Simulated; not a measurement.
Results of a calculation; reference values are marked as such.
K+, 18 electrons, occupied as [Ar]. Level of theory: scalar-relativistic Kohn-Sham, PBE, spin-polarised, spherical densities, finite nucleus; Fermi nuclear charge, rms radius 3.4349 fm (a radial shooting solver on a logarithmic mesh with Libxc functionals).

X-ray form factor f0, the Fourier transform of the density (f0(0) = 18):

| sin(theta)/lambda (1/angstrom) | f0 (electrons) |
|---|---|
| 0.05 | 17.649 |
| 0.1 | 16.678 |
| 0.15 | 15.302 |
| 0.2 | 13.771 |
| 0.25 | 12.292 |
| 0.3 | 10.992 |
| 0.4 | 9.069 |
| 0.5 | 7.888 |
| 0.6 | 7.117 |
| 0.8 | 5.949 |
| 1 | 4.849 |
| 1.25 | 3.628 |
| 1.5 | 2.723 |
| 2 | 1.752 |

The run behind this needed 0.13 s on one thread (processor not recorded).
